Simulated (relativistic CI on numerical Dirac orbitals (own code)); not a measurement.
## Es³⁺: 5f valence photoemission

Computed with this model: Dirac-Coulomb-Breit CI, KLI orbitals optimised for each configuration, model QED, valence Slater integrals scaled by 0.7, multiplet model of photoemission in the sudden approximation; configurations [Rn] 5f10 → [Rn] 5f9; 300 K; Lorentzian 0.2 eV and Gaussian 0.3 eV FWHM. Energies are those of the free ion, without screening or charge transfer. The energies are binding energies and can lie tens of eV above those of solids. S is read from ⟨S²⟩ = S(S + 1).

free ion: ground-state S = 1.75, centroid 39.06 eV. Peaks (eV, height): 37.3 (76), 38.2 (48), 39.1 (41), 39.9 (100), 41.4 (8).

Strongest unbroadened transitions for free ion:

```
Energy (eV)  Relative strength
      37.31              100.0
      38.11               22.7
      38.21               34.7
      38.54               25.2
      39.02               26.9
      39.23               30.5
      39.83               39.5
      39.95               55.5
      40.01               48.7
      40.25                6.7
      40.37                4.5
      40.74                5.6
      41.34                3.8
      41.49                1.6
      41.50                3.2
      42.30                1.3
      42.66                1.9
      43.30                2.0
```
